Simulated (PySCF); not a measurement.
# Correlation energy of Ti (titanium, neutral)

[Ar] 3d4, high-spin 5D determinant (an excited configuration). All numbers are calculated (PySCF 2.14, the spin-free X2C one-electron Hamiltonian (Gaussian nucleus), in x2c-TZVPPall with one added diffuse shell each of s, p, d, f type (7s6p5d3f1g, 80 functions)). Frozen: [Ne]; 12 electrons correlated.

| level | correlation energy (mhartree) |
| --- | --- |
| CCSD | -341.56 |
| (T) | -12.86 |
| CCSD(T) | -354.42 |

Diagnostics: T1 = 0.023, D1 = 0.0637, largest double amplitude 0.047.

Question: Is a single reference adequate?

Answer: Yes: T1 lies below 0.03 and no double amplitude reaches 0.07.

This basis was not built for core-valence correlation, so the inner-shell part is incomplete.
